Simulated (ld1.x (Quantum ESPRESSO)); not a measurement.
## Pseudopotential generation for La: PAW, PBE, scalar-relativistic.

The input file (ld1.x (Quantum ESPRESSO) 7.5):

```
&input
   title='La', zed=57., rel=1, dft='PBE', iswitch=3,
   config='[Xe] 4f0 5d1 6s2 6p0',
   nld=4, rlderiv=4.55, eminld=-4.0, emaxld=5.0, deld=0.02
 /
 &inputp
   pseudotype=3, lpaw=.true., tm=.true., lloc=-1, rcloc=3.70,
   nlcc=.true., new_core_ps=.true., rcore=1.05,
   which_augfun='BG', rmatch_augfun=0.90,
   file_pseudopw='La.UPF', file_wfcaegen='ae.wfc', file_wfcncgen='nc.wfc', file_beta='beta', file_chi='chi', file_wfcusgen='us.wfc'
 /
8
6S  1  0   2.00   0.00  2.55  2.95  0.0
6S  1  0   0.00   0.50  2.55  2.95  0.0
5P  2  1   6.00   0.00  2.55  3.30  0.0
6P  3  1   0.00   0.00  2.55  3.30  0.0
5D  3  2   1.00   0.00  3.20  4.20  0.0
5D  3  2   0.00   0.60  3.20  4.20  0.0
4F  4  3   0.00   0.00  0.85  1.05  0.0
4F  4  3   0.00   1.35  0.85  1.05  0.0
 &test
   configts(1)='4f0 5p6 5d1 6s2 6p0'
 /
```

Command:

```bash
ld1.x < La.in > La.out
```

Resulting log (shortened: banner, matrices, multipoles, cross overlaps and the repeated all-electron block are left out):

```
[... start of the log left out ...]

     ------------------- End of pseudopotential generation -------------------

     Computing logarithmic derivative in   4.54132

       Warning: n=1, l=0 expected 0 nodes, found 1
       Setting wfc to zero for this iteration
       (This warning will only be printed once per wavefunction)

       Zero norm: self consistency problem; state:  4 (l=  0, j=0.0)

       Warning: n=2, l=1 expected 0 nodes, found 1
       Setting wfc to zero for this iteration
       (This warning will only be printed once per wavefunction)

       Zero norm: self consistency problem; state:  2 (l=  1, j=0.0)

       Warning: n=3, l=2 expected 0 nodes, found 1
       Setting wfc to zero for this iteration
       (This warning will only be printed once per wavefunction)

       Zero norm: self consistency problem; state:  3 (l=  2, j=0.0)
       Zero norm: self consistency problem; state:  4 (l=  0, j=0.0)
       Zero norm: self consistency problem; state:  2 (l=  1, j=0.0)
       Zero norm: self consistency problem; state:  3 (l=  2, j=0.0)
       Zero norm: self consistency problem; state:  4 (l=  0, j=0.0)
       Zero norm: self consistency problem; state:  2 (l=  1, j=0.0)
       Zero norm: self consistency problem; state:  3 (l=  2, j=0.0)
       Zero norm: self consistency problem; state:  4 (l=  0, j=0.0)

 %%%%%%%%%%%%%%%%%%%%%%%%%%%%%%%%%%%%%%%%%%%%%%%%%%%%%%%%%%%%%%%%%%%%%%%%%%%%%%
     Error in routine run_pseudo (1):
     Errors in PS-KS equation
 %%%%%%%%%%%%%%%%%%%%%%%%%%%%%%%%%%%%%%%%%%%%%%%%%%%%%%%%%%%%%%%%%%%%%%%%%%%%%%

     stopping ...
```

The run stopped because the pseudo-atom solver did not find the valence states with the expected number of nodes, which is the usual sign of a ghost state.

The run took about 0.67 s on one core of a shared server CPU.
